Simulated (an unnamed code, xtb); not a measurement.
**C6H7In: which of two structures lies lower**

We compare X, `[InH2][c]1ccccc1`, a singlet, with Y, a singlet given by its coordinates. Both are isolated molecules in the gas phase, relaxed with PBE0-D4/def2-SVP; the shapes shown needn't be the lowest conformers.

X (Å):

```xyz
14

C    -0.8388    0.2835    0.4471
C    -1.8398   -0.6447    0.1157
C    -1.9065   -1.2091   -1.1579
C    -0.9690   -0.8534   -2.1269
C     0.0331    0.0661   -1.8193
C     0.0952    0.6275   -0.5442
In   -0.7374    1.1535    2.4119
H    -1.9198    0.6887    3.5915
H     0.5255    2.2924    2.7501
H    -2.5854   -0.9374    0.8618
H    -2.6932   -1.9298   -1.3963
H    -1.0195   -1.2946   -3.1257
H     0.7695    0.3469   -2.5770
H     0.8897    1.3474   -0.3231
```

Y (Å):

```xyz
14

C    -1.6267    1.0404    0.8685
C    -1.7314   -0.0119    0.0546
C    -2.8828   -0.7329   -0.6435
C    -1.8295   -1.7789   -0.9865
C    -0.7671   -1.0114   -0.4695
C     0.5862   -1.2558   -0.1586
In   -0.6841   -2.8864    1.2190
H    -2.5016    1.6341    1.1464
H    -0.6563    1.3475    1.2689
H    -3.7229   -1.0382    0.0025
H    -3.2941   -0.1735   -1.5035
H    -1.8558   -2.6143   -1.6922
H     1.1606   -1.9326   -0.8023
H     1.1675   -0.4608    0.3166
```

Close contacts (Å): C1–C2 1.33, C2–C3 1.53, C2–C5 1.48, C3–C4 1.52, C4–C5 1.41, C4–In7 2.72, C5–C6 1.41, C5–In7 2.52, C6–In7 2.48, C1–H8 1.09, C1–H9 1.09, C3–H10 1.10, C3–H11 1.11, C4–H12 1.09, C6–H13 1.10, C6–H14 1.09.

Q: Estimate E(Y) − E(X) at the level CCSD(T)/def2-SVP + ΔMP2/def2-TZVPP.

A: Calculated at CCSD(T)/def2-SVP + ΔMP2/def2-TZVPP: E(Y) − E(X) = +14.7 kcal/mol, so structure X lies lower.

Level by level:

| level | geometry | E(Y) − E(X) (kcal/mol) | departure from the last row (kcal/mol) | job, with rough time for the two |
| --- | --- | --- | --- | --- |
| PBE0-D4/def2-SVP | PBE0-D4/def2-SVP | +16.9 | +2.2 | optimisation, 97 s |
| HF/def2-SVP | PBE0-D4/def2-SVP | +30.3 | +15.6 | part of the CCSD(T) run |
| MP2/def2-SVP | PBE0-D4/def2-SVP | +23.5 | +8.8 | part of the CCSD(T) run |
| CCSD(T)/def2-SVP | PBE0-D4/def2-SVP | +20.2 | +5.5 | single point |
| CCSD(T)/def2-SVP + ΔMP2/def2-TZVPP | PBE0-D4/def2-SVP | +14.7 |  | single point, 3.1 min |

None of the levels shown reverses the order. The largest departure from CCSD(T)/def2-SVP + ΔMP2/def2-TZVPP is that of HF/def2-SVP, 15.6 kcal/mol. Levels run at GFN2-xTB geometries aren't shown. The last row adds to CCSD(T) the change of the MP2 difference between the two basis sets, here −5.5 kcal/mol, a large step that makes the value less sure.

With thermal terms from frequencies at re-optimised GFN2-xTB minima (ideal gas, soft modes damped towards free rotors, one conformer each, 298.15 K, 1 atm): the zero-point term adds +5.2 kcal/mol; ΔH is +19.8 and ΔG +19.7 kcal/mol.

The correlated steps freeze 10 core orbitals; the filled d shell of In is correlated, in a basis made for valence electrons. Atoms past krypton carry core potentials in the def2 sets and no spin–orbit term is included. Run with the unnamed code, xtb 6.7.1; the last row on 2 threads of Arm Neoverse V2 on a shared host.

Wall time of the runs with 14 atoms in the input: unnamed code (10 runs), 0.72 to 70 s each. They ran on 2 threads of Arm Neoverse V2. The machines were shared, so the times are rough. The unnamed code was a development build.
